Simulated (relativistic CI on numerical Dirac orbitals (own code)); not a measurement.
Method of calculation: Dirac-Coulomb-Breit CI, orbitals from a KLI potential per configuration, QED by a radiative potential, unscaled Slater integrals (own radial code, finite nucleus).

The strongest absorption lines from the ground level of an ion, among the configurations computed and to levels below about 12200 eV (vacuum wavelength in Å, gf): 1.0840 (0.26), 1.2749 (0.071), 3.1238 (2), 3.2122 (0.18).

(1) Which ion is it?
A. Bh⁹³⁺
B. Mc⁹⁹⁺
C. Es⁸⁵⁺
D. Mc¹⁰¹⁺

Results:

(1) D. Mc¹⁰¹⁺ has 14 electrons and the ground level 3s2 3p2 3P_0; the strongest line goes to 3s2 3p 3d 3D°_1. The pattern of lines fixes the number of electrons, and along that sequence the line energies rise steadily with the charge (about as its square where n changes within one kind of shell, about linearly where n is kept but much faster in heavy ions where fine structure, which grows about as Z⁴, sets the gap, and irregularly where shells cross), which fixes Z. Configurations outside the model, such as inner-shell arrays, can give stronger lines. At this charge energies of transitions that change n are usually good to better than 1 %, and those within a shell (Δn = 0) to a few per cent.

LS names give the leading component of a level, which can be under half, so a name can repeat, a term be missing and a line seem to break the LS rules.

The calculation behind this took 0.71 s of wall time on one thread (processor not recorded).
